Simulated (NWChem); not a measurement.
Molecule: CH8BN; SMILES of its parts CB.N

```xyz
11

B      0.6974    -0.0882     0.0000
H      1.3778     0.0267    -1.0181
H      1.3780     0.0269     1.0180
C     -0.2882    -1.3625     0.0002
H      0.3084    -2.2896     0.0013
H     -0.9412    -1.4216    -0.8909
H     -0.9424    -1.4204     0.8906
N     -0.2402     1.2652    -0.0001
H     -0.8430     1.2949    -0.8241
H      0.3355     2.1074    -0.0008
H     -0.8421     1.2956     0.8245
```
Atoms are numbered in this order, from 1.

Computed with NWChem. The geometry was optimised at PBE0/def2-SVP. Atomic charges in e: unrestrained fits to the electrostatic potential beside Mulliken populations; buried atoms are poorly determined by the fit.

Question: What does the run give for B3LYP/def2-SVP? Quantities: ESP B1; Mulliken B1; ESP C4; Mulliken C4; ESP N8; Mulliken N8; relative RMS misfit of the potential (%).

Answer: 
- ESP B1: 0.22
- Mulliken B1: -0.15
- ESP C4: -0.13
- Mulliken C4: -0.04
- ESP N8: -0.17
- Mulliken N8: 0.03
- relative RMS misfit of the potential (%): 14
